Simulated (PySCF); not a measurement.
PySCF input (M06-2X/def2-TZVPD):

```python
from pyscf import gto, scf, dft

mol = gto.M(
    atom='''
    C    -0.55605097    0.18033122    0.03102555
    N     0.60071743   -0.32134114   -0.04481058
    H    -1.42101256   -0.48252082   -0.00491200
    H    -0.76996694    1.24934935    0.13218350
    H     1.32226330    0.40057215    0.00024922
    ''',
    basis='def2-tzvpd',
    charge=1,
    spin=1,
    verbose=4,
)

mf = dft.UKS(mol, xc='m062x').density_fit(auxbasis='def2-universal-jkfit')
mf.grids.level = 4
mf.conv_tol = 1e-9
mf.max_cycle = 100
mf.max_memory = 1500
mf.kernel()
if not mf.converged:
    mf = mf.newton()
    mf.kernel(mf.make_rdm1())
for _ in range(2):
    mo, _, stable, _ = mf.stability(return_status=True)
    if stable:
        break
    mf.kernel(mf.make_rdm1(mo, mf.mo_occ))
mf.analyze()
```

End of the output:

```
Extra cycle  E= -94.2268483730793  delta_E= -3.27e-11  |g|= 3.77e-06  |ddm|= 7.16e-06
converged SCF energy = -94.2268483730793  <S^2> = 0.76530162  2S+1 = 2.0152435
uhf_internal: lowest eigs of H = [0.11786851 0.28466342 0.31259697]
<class 'pyscf.df.df_jk.DFUKS'> wavefunction is stable in the internal stability analysis
**** SCF Summaries ****
Total Energy =                         -94.226848373079292
Nuclear Repulsion Energy =              33.010925090665971
One-electron Energy =                 -186.695409217009569
Two-electron Energy =                   59.457635753264292
Two-electron Coulomb Energy =           72.482308577552999
DFT Exchange-Correlation Energy =      -13.024672824288706
HOMO-LUMO gap [eV] =                     8.000247570637830
**** MO energy ****
                             alpha | beta                alpha | beta
MO #1   energy= -15.157376549106   | -15.1428120672451  occ= 1 | 1
MO #2   energy= -10.9175076987066  | -10.9180753438029  occ= 1 | 1
MO #3   energy= -1.38434629374959  | -1.34513826981063  occ= 1 | 1
MO #4   energy= -1.04227441559736  | -1.01718914053131  occ= 1 | 1
MO #5   energy= -0.926884743775616 | -0.887299101997179 occ= 1 | 1
MO #6   energy= -0.853823284753538 | -0.798329325547655 occ= 1 | 1
MO #7   energy= -0.756037414373727 | -0.728415271170554 occ= 1 | 1
MO #8   energy= -0.730151759359966 | -0.434411593270511 occ= 1 | 0
MO #9   energy= -0.289503857718138 | -0.280800984804763 occ= 0 | 0
MO #10  energy= -0.176839097907255 | -0.174706018569694 occ= 0 | 0
MO #11  energy= -0.137174608075947 | -0.136304075026385 occ= 0 | 0
MO #12  energy= -0.111231507858531 | -0.112315018127495 occ= 0 | 0
MO #13  energy= -0.0747394188179301 | -0.0731807896299357 occ= 0 | 0
MO #14  energy= -0.0635008267487369 | -0.0622553898908464 occ= 0 | 0
MO #15  energy= -0.0574585823222619 | -0.0555639702055642 occ= 0 | 0
MO #16  energy= -0.0411661864628847 | -0.0308069440719612 occ= 0 | 0
MO #17  energy= -0.0223184507892235 | -0.0230022071533398 occ= 0 | 0
MO #18  energy= 0.0115408284552521 | 0.0172707646089629 occ= 0 | 0
MO #19  energy= 0.0181230347986821 | 0.0187402535979834 occ= 0 | 0
MO #20  energy= 0.0397908397788895 | 0.036630609601145  occ= 0 | 0
MO #21  energy= 0.0474175385770303 | 0.0518290538955119 occ= 0 | 0
MO #22  energy= 0.0800266495450304 | 0.0789387904331783 occ= 0 | 0
MO #23  energy= 0.0820304574366236 | 0.0812461156724863 occ= 0 | 0
MO #24  energy= 0.101983747414648  | 0.106325602722368  occ= 0 | 0
MO #25  energy= 0.110172665339482  | 0.112224134166518  occ= 0 | 0
MO #26  energy= 0.141647976829088  | 0.138720332341551  occ= 0 | 0
MO #27  energy= 0.149456957190731  | 0.149816670314337  occ= 0 | 0
MO #28  energy= 0.160326324614338  | 0.166631708335795  occ= 0 | 0
MO #29  energy= 0.179714001881417  | 0.18467516491574   occ= 0 | 0
MO #30  energy= 0.195037042370118  | 0.19497944170966   occ= 0 | 0
MO #31  energy= 0.227649087294234  | 0.231208322160604  occ= 0 | 0
MO #32  energy= 0.255019268188579  | 0.253513726831697  occ= 0 | 0
MO #33  energy= 0.2661761184999    | 0.255477213691994  occ= 0 | 0
MO #34  energy= 0.272580111256486  | 0.269053602483643  occ= 0 | 0
MO #35  energy= 0.295396429572277  | 0.292339943155871  occ= 0 | 0
MO #36  energy= 0.30617795212915   | 0.292968778913138  occ= 0 | 0
MO #37  energy= 0.324712890947698  | 0.318436649953803  occ= 0 | 0
MO #38  energy= 0.425272628715047  | 0.425797161510638  occ= 0 | 0
MO #39  energy= 0.446324492526641  | 0.447378530336333  occ= 0 | 0
MO #40  energy= 0.449263852178675  | 0.449045284867961  occ= 0 | 0
MO #41  energy= 0.483493966253221  | 0.477859281710321  occ= 0 | 0
MO #42  energy= 0.516350163087362  | 0.510709241357336  occ= 0 | 0
MO #43  energy= 0.527639296145625  | 0.528514745240602  occ= 0 | 0
MO #44  energy= 0.556443778381148  | 0.554973836777363  occ= 0 | 0
MO #45  energy= 0.577482656383353  | 0.57526468570137   occ= 0 | 0
MO #46  energy= 0.655659398392679  | 0.654618786891943  occ= 0 | 0
MO #47  energy= 0.680511231113714  | 0.682468084756279  occ= 0 | 0
MO #48  energy= 0.762629543101603  | 0.757519965246267  occ= 0 | 0
MO #49  energy= 0.885814263106441  | 0.888329359586531  occ= 0 | 0
MO #50  energy= 0.901867108156239  | 0.901645501996706  occ= 0 | 0
MO #51  energy= 1.05127069388196   | 1.06539316510876   occ= 0 | 0
MO #52  energy= 1.11421239447295   | 1.12955213707297   occ= 0 | 0
MO #53  energy= 1.2055462669413    | 1.20951576724549   occ= 0 | 0
MO #54  energy= 1.22798400324525   | 1.23581607560629   occ= 0 | 0
MO #55  energy= 1.31727842271599   | 1.31192751720437   occ= 0 | 0
MO #56  energy= 1.39935696556477   | 1.39208778456566   occ= 0 | 0
MO #57  energy= 1.46305352006766   | 1.46199958658051   occ= 0 | 0
MO #58  energy= 1.54354622507666   | 1.53596207376961   occ= 0 | 0
MO #59  energy= 1.58402551746174   | 1.58391671776072   occ= 0 | 0
MO #60  energy= 1.64687134265547   | 1.64185391942892   occ= 0 | 0
MO #61  energy= 1.64721142090523   | 1.646179859619     occ= 0 | 0
MO #62  energy= 1.71145284589356   | 1.71514214431353   occ= 0 | 0
MO #63  energy= 1.82615862951453   | 1.82847600629448   occ= 0 | 0
MO #64  energy= 1.88286530955641   | 1.89230398888201   occ= 0 | 0
MO #65  energy= 1.94128822770082   | 1.94587536761959   occ= 0 | 0
MO #66  energy= 2.00315840096899   | 2.01130995691978   occ= 0 | 0
MO #67  energy= 2.08336691674911   | 2.10709078223422   occ= 0 | 0
MO #68  energy= 2.12463886796757   | 2.14244767187807   occ= 0 | 0
MO #69  energy= 2.17596398200311   | 2.20458244083272   occ= 0 | 0
MO #70  energy= 2.25779270940686   | 2.26220499180323   occ= 0 | 0
MO #71  energy= 2.43191279194786   | 2.42468736061954   occ= 0 | 0
MO #72  energy= 2.52995081796034   | 2.52734829254178   occ= 0 | 0
MO #73  energy= 2.59049021296234   | 2.59976775767418   occ= 0 | 0
MO #74  energy= 2.60416221666935   | 2.61310299013132   occ= 0 | 0
MO #75  energy= 2.72436607796273   | 2.71344525410763   occ= 0 | 0
MO #76  energy= 2.7640112124379    | 2.75618652097418   occ= 0 | 0
MO #77  energy= 2.7881261466819    | 2.78308253088062   occ= 0 | 0
MO #78  energy= 2.79716783125037   | 2.78574646856082   occ= 0 | 0
MO #79  energy= 2.87450995776732   | 2.86599870020973   occ= 0 | 0
MO #80  energy= 2.97617041526612   | 2.96992889310849   occ= 0 | 0
MO #81  energy= 3.00607837567441   | 2.9984834906736    occ= 0 | 0
MO #82  energy= 3.16462530250167   | 3.16638371791092   occ= 0 | 0
MO #83  energy= 3.2740836477116    | 3.26864626535115   occ= 0 | 0
MO #84  energy= 3.34106258273123   | 3.34131033824069   occ= 0 | 0
MO #85  energy= 3.49383556671291   | 3.49399621857487   occ= 0 | 0
MO #86  energy= 3.81719382272473   | 3.85038761350808   occ= 0 | 0
MO #87  energy= 3.86256191788622   | 3.85788974501525   occ= 0 | 0
MO #88  energy= 3.87950390609088   | 3.87971565013752   occ= 0 | 0
MO #89  energy= 4.08866104573709   | 4.10519386619329   occ= 0 | 0
MO #90  energy= 4.33006450284062   | 4.40053192651589   occ= 0 | 0
MO #91  energy= 4.39445031198433   | 4.41984280337284   occ= 0 | 0
MO #92  energy= 4.45208971675321   | 4.4899543920836    occ= 0 | 0
MO #93  energy= 4.45571334094403   | 4.5496091173563    occ= 0 | 0
MO #94  energy= 4.71013234054021   | 4.77050656864559   occ= 0 | 0
MO #95  energy= 4.83665703566614   | 4.86743920671988   occ= 0 | 0
MO #96  energy= 4.87282510594956   | 4.87464875180229   occ= 0 | 0
MO #97  energy= 4.95714124293864   | 4.99267808893735   occ= 0 | 0
MO #98  energy= 5.08332620493452   | 5.11077101575353   occ= 0 | 0
MO #99  energy= 5.39024136648148   | 5.41291234231288   occ= 0 | 0
MO #100 energy= 22.3323201725737   | 22.3294500738927   occ= 0 | 0
MO #101 energy= 31.923137624918    | 31.9308056476109   occ= 0 | 0

To work with the spin densities directly, `use mulliken_meta_spin()` only printing them here.

[...]
```

This state (charge 1, doublet) is run at the relaxed geometry of the species with charge 0 and multiplicity 1.
